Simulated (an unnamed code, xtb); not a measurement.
C5H4FN3: which of two isomers lies lower

Structure X: `[H]/N=C\c1ncc(F)cn1`, a singlet. Structure Y: `C=Cc1ncnc(F)n1`, a singlet. Both are isolated molecules in the gas phase, relaxed with B3LYP/def2-SVP; the shapes shown needn't be the lowest conformers.

X (Å):

```csv
atom,x (Å),y (Å),z (Å)
C,-1.4923,1.0119,-0.1977
C,-0.8526,-0.3372,-0.2156
C,-0.8568,-2.5034,0.5089
C,0.2908,-2.7396,-0.2506
C,0.8208,-1.6830,-0.9895
F,0.8613,-3.9419,-0.2670
N,-2.5334,1.3249,0.4582
N,-1.4219,-1.3019,0.5215
N,0.2452,-0.4829,-0.9688
H,-2.8615,0.4940,0.9746
H,-0.9816,1.7624,-0.8206
H,-1.3053,-3.3074,1.1041
H,1.7207,-1.8269,-1.5988
```

Y (Å):

```
atom    x (Å)    y (Å)    z (Å)
   C  -2.9979  -0.4553  -0.9146
   C  -2.1653  -1.4700  -0.6447
   C  -0.7798  -1.2817  -0.1907
   C   0.9596   0.0415   0.3812
   C   1.1767  -2.1670   0.4490
   F   1.9133  -3.2336   0.6889
   N  -0.2987  -0.0348  -0.0312
   N   1.7598  -0.9976   0.6418
   N  -0.0580  -2.3909   0.0441
   H  -4.0217  -0.6378  -1.2501
   H  -2.6658   0.5801  -0.8033
   H  -2.4729  -2.5135  -0.7479
   H   1.3865   1.0421   0.5226
```

Energies in hartree; the thermal terms are from GFN2-xTB frequencies at re-optimised GFN2-xTB minima (ideal gas, soft modes damped towards free rotors, one conformer each, 298.15 K, 1 atm) and include the zero-point energy:

```
                              X           Y
E, CCSD(T)/def2-SVP  −455.453584  −455.469971
    E, MP2/def2-SVP  −455.364416  −455.378237
  E, MP2/def2-TZVPP  −456.201358  −456.214494
  zero-point energy     0.086527     0.086485
       H(298 K) − E     0.094970     0.094928
       G(298 K) − E     0.054158     0.054071
```

Problem. Correct the CCSD(T) difference for the basis set by the MP2 change, then work out ΔE, ΔE₀, ΔH and ΔG for X → Y in kcal/mol (1 Eh = 627.51 kcal/mol) and the equilibrium ratio [Y]/[X].

Solution. 1. Differences Y − X: CCSD(T) −0.016387, MP2 in the small set −0.013821, MP2 in the large set −0.013136 Eh.
2. ΔE = −0.016387 + (−0.013136 − (−0.013821)) = −0.015702 Eh = −9.85 kcal/mol.
3. ΔE₀ = ΔE + ΔZPE = −0.015702 + (−0.000042) Eh = −9.88 kcal/mol.
4. ΔH = ΔE + (−0.000042) Eh = −9.88 kcal/mol.
5. ΔG = ΔE + (−0.000087) Eh = −9.91 kcal/mol, so ΔS = (ΔH − ΔG)/T = +0.4 J/(mol K).
6. kT = 0.9442 mEh, so K = [Y]/[X] = exp(−ΔG/kT) = exp(+16.72) ≈ 1.8 × 10^7.

Structure Y is favoured at this temperature. An error of 1 kcal/mol in ΔG would change K by a factor of 5.4. Mirror images and further conformers aren't counted.

As drawn, Y has 1 C=C, 2 C∷N, 1 C–H in place of 1 N–H, 1 C=N, 2 C∷C (∷ is an aromatic bond).

Other levels gave ΔE = −14.5 (GFN2-xTB); −5.4 (HF/STO-3G, GFN2-xTB geometries); −12.0 (r2SCAN-D4/def2-SVP, GFN2-xTB geometries); −10.6 (B3LYP/def2-SVP); −16.4 (HF/def2-SVP); −8.7 (MP2/def2-SVP); −10.3 (CCSD(T)/def2-SVP) kcal/mol. The correlated steps freeze 9 core orbitals. Programs: unnamed code, xtb 6.7.1.

Wall-clock times with 13 atoms in the input: unnamed code (10 runs), 0.22 to 48 s each. They ran on 4 threads of Arm Neoverse V1. Each time covers all that its run computed. The hosts were shared, and the unnamed code was a development build.
